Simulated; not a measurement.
Values are calculated unless marked as measured or tabulated.
Species: Zr. Configuration: [Kr] 4d2.25 5s1.75 (fractional occupations, a model configuration). Code: a radial shooting solver on a logarithmic mesh with Libxc functionals. Model: Dirac Kohn-Sham, PBE, spin-unpolarised, spherical densities, point nucleus; open shells fill j = l - 1/2 first.

Normalised radial functions P(r) = r R(r) (large component), r in bohr:

| r | 4p1/2 | 4d3/2 |
|---|---|---|
| 0.003014 | 0.0041 | 0.0000 |
| 0.00402 | 0.0064 | 0.0000 |
| 0.005405 | 0.0103 | 0.0001 |
| 0.007209 | 0.0164 | 0.0001 |
| 0.009693 | 0.0265 | 0.0003 |
| 0.01293 | 0.0420 | 0.0007 |
| 0.01738 | 0.0665 | 0.0015 |
| 0.02318 | 0.1016 | 0.0032 |
| 0.03117 | 0.1511 | 0.0069 |
| 0.04157 | 0.2107 | 0.0142 |
| 0.05589 | 0.2736 | 0.0286 |
| 0.07514 | 0.3134 | 0.0547 |
| 0.1002 | 0.2915 | 0.0962 |
| 0.1347 | 0.1646 | 0.1574 |
| 0.1797 | -0.0678 | 0.2276 |
| 0.2416 | -0.3452 | 0.2858 |
| 0.3223 | -0.4954 | 0.2890 |
| 0.4333 | -0.3602 | 0.1961 |
| 0.5779 | 0.0689 | 0.0016 |
| 0.7769 | 0.6104 | -0.2657 |
| 1.036 | 0.9409 | -0.5122 |
| 1.393 | 0.9035 | -0.6593 |
| 1.858 | 0.6012 | -0.6585 |
| 2.498 | 0.2740 | -0.5466 |
| 3.359 | 0.0833 | -0.3895 |
| 4.48 | 0.0162 | -0.2365 |
| 6.023 | 0.0016 | -0.1129 |
| 8.033 | 0.0001 | -0.0420 |
| 10.8 | 0.0000 | -0.0104 |

4p1/2: eigenvalue -33.043 eV, 2 radial nodes at r = 0.167, 0.556 bohr, <r> = 1.35 bohr, 90 % of the charge inside 2.01 bohr. 4d3/2: eigenvalue -3.276 eV, 1 radial node at r = 0.579 bohr, <r> = 2.34 bohr, 90 % of the charge inside 3.91 bohr.

Cost: the calculation behind this took 0.11 s of wall time on one thread (processor not recorded).
